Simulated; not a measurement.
The numbers below are computed, except where a source is named.
Valence configurations of neutral livermorium (all share [Rn]). Code: a radial shooting solver on a logarithmic mesh with Libxc functionals. Model: scalar-relativistic Kohn-Sham, r2SCAN, spin-unpolarised, spherical densities, finite nucleus; meta-GGA in the generalised Kohn-Sham scheme; Fermi nuclear charge, rms radius 6.12 fm (estimated from 0.836 A^(1/3) + 0.57 fm). Energies are relative to 5f14 6d10 7s2 7p4; eigenvalues in eV.

valence                E (eV)    e(5f)    e(6d)   e(7p)    e(7s)
5f14 6d10 7s2 7p4       0.000  -127.75  -27.201  -5.359  -22.172
5f14 6d9.5 7s2 7p4.5   11.214  -130.15  -28.884  -5.850  -23.237
5f14 6d8.5 7s2 7p5.5   35.413  -134.91  -32.170  -6.794  -25.284
5f14 6d10 7s1 7p5      17.064  -130.05  -29.138  -6.160  -23.493
5f14 6d9 7s2 7p5       23.021  -132.53  -30.540  -6.327  -24.273
5f13.5 6d10 7s2 7p4.5  62.615  -133.86  -29.622  -5.867  -23.434
5f14 6d10 7s1.5 7p4.5   8.467  -128.91  -28.185  -5.768  -22.850

A standard periodic table (an extrapolation for this element) lists [Rn] 5f14 6d10 7s2 7p4 as the ground configuration; this level of theory agrees among the configurations tried. The energies are those of spherical spin-averaged densities, not of single terms.

Cost: 7 timed runs behind this needed 0.17 s of wall time each, on one thread (processor not recorded).
